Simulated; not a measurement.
Values are calculated unless marked as measured or tabulated.
Task: These are the eigenvalues of the occupied orbitals of an atom or ion with whole-number occupations (eV). Code: a radial shooting solver on a logarithmic mesh with Libxc functionals. Model: Dirac Kohn-Sham, BLYP, spin-unpolarised, spherical densities, finite nucleus; Fermi nuclear charge, rms radius of each element as measured or else 0.836 A^(1/3) + 0.57 fm.

| orbital | eigenvalue |
|---|---|
| 1s1/2 | -141399.3 |
| 2s1/2 | -31985.19 |
| 2p1/2 | -31202.98 |
| 2p3/2 | -25880.11 |
| 3s1/2 | -12192.81 |
| 3p1/2 | -11871.98 |
| 3p3/2 | -10494.25 |
| 3d3/2 | -10049.63 |

Which element is it, and in what charge state? The configuration may be excited. Open shells, if any, fill j = l - 1/2 first.

Result: Z = 98, californium, charge +76: Cf76+ in [Ar] 3d4. The list shows which subshells hold electrons but not how many an open one holds; the 1s level, -5196.3 hartree, gives Z - s = 101.9 by -(Z - s)^2/2, which with screening and relativity narrows Z to a few neighbours, and the depths of the outer levels then fix element, charge and occupations together.

The run behind this needed 0.06 s on one thread (processor not recorded).
